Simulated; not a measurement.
The numbers below are computed, except where a source is named.
Question: The mean radii <r> (bohr) of the occupied orbitals of an atom or ion are listed with their occupations. Level of theory: non-relativistic Kohn-Sham, LB94 model potential, spin-polarised, spherical densities, point nucleus (a radial shooting solver on a logarithmic mesh with Libxc functionals).

| orbital | occ. | <r> |
|---|---|---|
| 1s down | 1 | 0.01758 |
| 1s up | 1 | 0.01758 |
| 2s up | 1 | 0.07370 |
| 2s down | 1 | 0.07369 |
| 2p up | 3 | 0.06218 |
| 2p down | 3 | 0.06217 |
| 3s down | 1 | 0.1820 |
| 3s up | 1 | 0.1820 |
| 3p up | 3 | 0.1727 |
| 3p down | 3 | 0.1727 |
| 3d up | 5 | 0.1499 |
| 3d down | 5 | 0.1500 |
| 4s up | 1 | 0.3593 |
| 4s down | 1 | 0.3592 |
| 4p up | 3 | 0.3548 |
| 4p down | 3 | 0.3546 |
| 4d up | 3 | 0.3412 |

Name the element and its charge. Open shells, if any, are filled with parallel spins first.

Answer: Z = 86, radon, charge +47: Rn47+ in [Kr] 4d3. The 1s radius gives Z: for a bare nucleus <r> = 1.5/Z, 0.01744 bohr for Z = 86, and screening makes it slightly larger (0.01758 here). The occupations add up to 39, and the charge is Z minus that.

The run behind this took 0.24 s on one thread (processor not recorded).
